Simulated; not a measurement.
A set of 12 reactions (isomerisation), with CCSD(T)/CBS values in kJ/mol:

| reaction | ΔE |
| --- | --- |
| `CCB(N)F` → `CN(C)BF` | 90.9 |
| `O=COCCO` → `COC(=O)OC` | -26.9 |
| `FC/C=C/C(F)F` → `C/C(F)=C/C(F)F` | -25.2 |
| `F[SiH]1C[SiH2]N1` → `CN1[SiH2][SiH]1F` | 204.4 |
| `FC/C=C/C(F)F` → `C/C=C(\F)C(F)F` | -7.1 |
| `FC/C=C/C(F)F` → `C/C=C/C(F)(F)F` | -64.9 |
| `CC(Cl)[SiH2]Cl` → `C[SiH2]C(Cl)Cl` | 133.7 |
| `CCB(N)Cl` → `CNB(C)Cl` | 21.8 |
| `O=COCCO` → `CC(O)(O)C=O` | -3.0 |
| `[SiH3][C]1([SiH3])[AlH][SiH2]1` → `C1[SiH2][AlH][SiH2][SiH2]1` | -77.2 |
| `[CH2]C[SiH2]Cl`• → `CC[SiH]Cl`• | -37.3 |
| `O=[C](S)[GeH3]` → `O[CH]1[S][GeH2]1` | 14.3 |

Computed with an electronic-structure code on PBE0-D4/def2-TZVP structures; ΔE is electronic, products minus reactants. CCSD(T)/CBS adds triple-zeta CCSD(T) − MP2 to the extrapolated MP2 energy (def2 sets, frozen cores). Double bonds are as drawn, so ΔE can hold a change between cis and trans. DFT in def2-TZVPP. B3LYP here is the variant with VWN-RPA as its local correlation; programs differ in this. Open shells (•) are unrestricted, without spin–orbit coupling. For Ge outer-core shells are correlated without core-valence functions, which leaves a few kJ/mol of doubt a bond. Scalar relativity is left out up to krypton. One conformer a species, not always the lowest. Close contacts that the SMILES don't draw, and that count in the energies: H···Al 1.88 Å in `[SiH3][C]1([SiH3])[AlH][SiH2]1`.

Task: Give the mean, mean absolute and largest difference (level minus CCSD(T)/CBS, kJ/mol) for: PBE-D4, r2SCAN-D4, PBE0-D4, B3LYP-D4, ωB97X-V, ωB97M-V, B2PLYP, r2SCAN, PBE0, B3LYP, MP2/def2-TZVPP, SCS-MP2/def2-TZVPP, HF/def2-QZVPP, MP2/def2-QZVPP. (Best estimate.)

Result: The calculation gave: 
```
             level  mean  mean absolute  largest
            PBE-D4  -5.7            9.1    -27.8
         r2SCAN-D4  -1.7            5.9     13.7
           PBE0-D4  -4.4            5.5    -14.8
          B3LYP-D4  -1.1            7.5     24.6
           ωB97X-V  -1.7            4.7    -10.6
           ωB97M-V   0.4            3.3      7.4
            B2PLYP   0.4            4.6     18.5
            r2SCAN  -1.7            6.0     13.6
              PBE0  -4.2            5.8    -16.3
             B3LYP  -0.6            8.1     24.9
    MP2/def2-TZVPP   0.5            3.8     15.9
SCS-MP2/def2-TZVPP   1.5            3.5     10.5
     HF/def2-QZVPP   5.4           11.4     30.5
    MP2/def2-QZVPP   0.9            4.5     18.4
```

The largest T1 diagnostic in the set is 0.016, for `O=[C](S)[GeH3]` (customary mark 0.02).

CCSD(T)/CBS is a level of theory with its own doubt, and the functionals carry their triple-zeta basis error, so these figures describe this set and don't rank the functionals.

Wall-clock times of runs on species here (8 to 14 atoms): PBE-D4/def2-TZVPP single point (21 runs), 1 to 4.6 s each; r2SCAN-D4/def2-TZVPP single point (21 runs), 1.6 to 9 s each; wB97X-V/def2-TZVPP single point (21 runs), 2.6 to 15 s each; wB97M-V/def2-TZVPP single point (21 runs), 3.6 to 21 s each; PBE0-D4/def2-TZVP relaxation (21 runs), 8 s to 2 min each; CCSD(T)/def2-TZVPP single point (21 runs), 46 s to 16 min each. They ran on 4 threads of various AMD EPYC, Arm Neoverse and Intel Xeon processors. The hosts were shared, so the times are rough. The program was a development build.
